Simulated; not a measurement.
Reaction (ligand exchange at the Si–O bond): `C[SiH](O)[SeH]` + H₂S → `C[SiH](S)[SeH]` + H₂O

Program: an electronic-structure code. Geometries: PBE0-D4/def2-TZVP. ΔE: electronic, gas phase. CCSD(T)/CBS is the MP2 limit (def2-TZVPP, def2-QZVPP) plus CCSD(T) − MP2 in def2-TZVPP, frozen cores. This one scheme is used for every species. DFT in def2-TZVPP. B3LYP here is the variant with VWN-RPA as its local correlation; programs differ in this. For Se outer-core shells are correlated without core-valence functions, which leaves a few kJ/mol of doubt a bond. Scalar relativity is left out up to krypton. One conformer a species, not always the lowest.

```tsv
level	ΔE (kJ/mol)
PBE0-D4	33.1
B3LYP-D4	43.5
ωB97X-V	44.1
B2PLYP	47.6
r2SCAN	43.2
HF/def2-TZVPP	59.4
SCS-MP2/def2-TZVPP	44.7
MP2/def2-QZVPP	35.8
```

**Question.** What does CCSD(T)/CBS give? (An estimate is asked.)

**Answer.** The calculation gave: +37.9 kJ/mol. The listed levels differ from it by -4.8, 5.6, 6.2, 9.7, 5.3, 21.5, 6.8, -2.1 kJ/mol.

Largest T1 diagnostic among the species: 0.010.

In def2-TZVPP, CCSD(T) changes the Hartree–Fock value by −15.9 kJ/mol (the triples alone add −3.1 kJ/mol) and MP2 changes it by −20.7 kJ/mol. The D4 term adds −7.1 kJ/mol with B3LYP and −3.8 kJ/mol with PBE0; it sums over pairs of atoms, weighted by their polarisabilities, and B3LYP, whose exchange is more repulsive, gets the larger term.

CCSD(T)/CBS has its own doubt, a few kJ/mol and more with outer-core shells, so smaller differences from it don't rank the levels.

Wall-clock times of runs on species here (3 to 10 atoms): PBE0-D4/def2-TZVPP single point (4 runs), 0.2 to 4.2 s each on 2 to 4 threads; MP2/def2-QZVPP single point (2 runs), 12 to 27 s each on 4 threads. They ran on Arm Neoverse V1 or Intel Xeon 6975P-C (where recorded). Some hosts were shared, so the times are rough. The program was a development build.
